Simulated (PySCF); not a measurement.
Bonds: In1-Te4, In1-Te9, Te4-C5, Te4-In6, In6-Te9, Te9-C10. In1 carries H2, H3; C5 carries H11, H12, H13; In6 carries H7, H8; C10 carries H14, H15, H16.

Geometry: PBE0-D3(BJ)/def2-SVP; GIAO shifts from PySCF 2.14, gas phase, scalar relativity only through the core potential, averaged over equivalent atoms.

At wB97X-D/pcSseg-1 (def2-TZVP on In, def2-TZVP on Te) (284 basis functions, 97 s wall time on 1 thread of an Intel Xeon 6975P-C, shared host):
```csv
atoms,δ (ppm)
H2/H3/H7/H8,5.45
H11/H12/H13/H14/H15/H16,1.66
C5/C10,2.4
```

Scale: TMS for 1H (σref 31.38), 13C (σref 184.54) (reference shieldings calculated alike).

Problem. Estimate the result of repeating the calculation with PBE0/pcSseg-1 (def2-TZVP on In, def2-TZVP on Te).

Solution. 
```csv
atoms,"δ at PBE0/pcSseg-1 (def2-TZVP on In, def2-TZVP on Te)",change
H2/H3/H7/H8,5.62,+0.17
H11/H12/H13/H14/H15/H16,1.79,+0.13
C5/C10,5.0,+2.6
```

Referencing at the same level of theory: 1H (σ = 31.27 ppm) and 13C (σ = 184.41 ppm) vs TMS.

The largest change is at C5/C10 (carbon bonded to Te, 3 H). Cost: 284 basis functions, 91 s wall time on 1 thread of an Intel Xeon 6975P-C, shared host.

In, Te is described by an effective core potential, so it has no shielding of its own here; spin–orbit effects on the atoms bonded to it, which can be large, are absent, and the values of these neighbours are rough.
